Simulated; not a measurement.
Species: the americium ion Am+. Configuration: [Rn] 5f7 7s1.

All-electron calculation, Dirac Kohn-Sham, BLYP, spin-unpolarised, spherical densities, finite nucleus; open shells fill j = l - 1/2 first; Fermi nuclear charge, rms radius 5.9048 fm. Program: a radial shooting solver on a logarithmic mesh with Libxc functionals.

Energy parts (hartree):
| part | energy |
|---|---|
| total | -30497.2823 |
| kinetic | 37962.7547 |
| electron-nucleus | -79260.1015 |
| Hartree | 11309.4619 |
| exchange-correlation | -509.3975 |

Orbitals (lengths in bohr, moments of r in powers of bohr; r(max) is where P^2 peaks; r(90%) holds 90 % of the orbital's charge):
orbital,occ.,eigenvalue (hartree),<1/r>,r(90%),<r^2>,r(max)
1s1/2,2,-4597.066,129.8,0.0242,0.0002391,0.007664
2s1/2,2,-869.3426,33.07,0.0853,0.003502,0.04622
2p1/2,2,-840.3256,33.08,0.0737,0.002391,0.03265
2p3/2,4,-675.1307,23.66,0.0878,0.003552,0.04198
3s1/2,2,-221.8171,11.99,0.207,0.02267,0.1307
3p1/2,2,-208.3475,11.91,0.199,0.02027,0.1206
3p3/2,4,-169.9661,9.417,0.226,0.02635,0.1391
3d3/2,4,-148.4573,9.321,0.201,0.01969,0.1067
3d5/2,6,-140.8102,8.835,0.209,0.02130,0.1115
4s1/2,2,-57.66534,5.146,0.435,0.1044,0.2903
4p1/2,2,-51.48605,5.040,0.437,0.1036,0.2858
4p3/2,4,-41.31715,4.183,0.489,0.1304,0.3212
4d3/2,4,-31.44093,4.007,0.495,0.1287,0.3084
4d5/2,6,-29.59028,3.835,0.510,0.1370,0.3185
4f5/2,6,-16.58885,3.581,0.512,0.1282,0.2687
4f7/2,8,-16.09332,3.517,0.519,0.1322,0.2731
5s1/2,2,-13.08776,2.307,0.885,0.4397,0.5980
5p1/2,2,-10.62056,2.197,0.924,0.4738,0.6129
5p3/2,4,-8.11877,1.874,1.04,0.5972,0.6854
5d3/2,4,-4.49070,1.652,1.18,0.7449,0.7346
5d5/2,6,-4.11867,1.585,1.22,0.7977,0.7581
6s1/2,2,-2.06930,0.9612,1.98,2.166,1.269
6p1/2,2,-1.35608,0.8475,2.26,2.743,1.383
6p3/2,4,-0.96860,0.7067,2.66,3.762,1.592
7s1/2,1,-0.33238,0.3356,5.39,15.60,3.265
5f5/2,6,-0.32478,1.021,2.21,2.272,0.9513
5f7/2,1,-0.28277,0.9852,2.33,2.507,0.9717

The highest occupied level is 5f7/2 at -7.695 eV. For comparison, the ionisation energy in NIST's Atomic Spectra Database is 11.7 eV (semi-empirical). In exact Kohn-Sham theory the highest level is minus the ionisation energy, but local and semilocal functionals leave it too shallow, through self-interaction and a potential that decays too fast; potentials with the right tail come closer. The density falls to 0.001 e/bohr^3 at r = 4.55 bohr. The electron density at the nucleus is 7.885e+06 e/bohr^3. Summed over all electrons, <r^2> = 73.11 bohr^2, which gives a Langevin (diamagnetic) susceptibility term of -57.9 x 10^-6 cm^3/mol.

Beside tabulated values, note that spin-unpolarised runs miss the spin-polarisation part of the exchange energy of open shells.

Run time: the calculation behind this needed 0.27 s of wall time on one thread (processor not recorded).
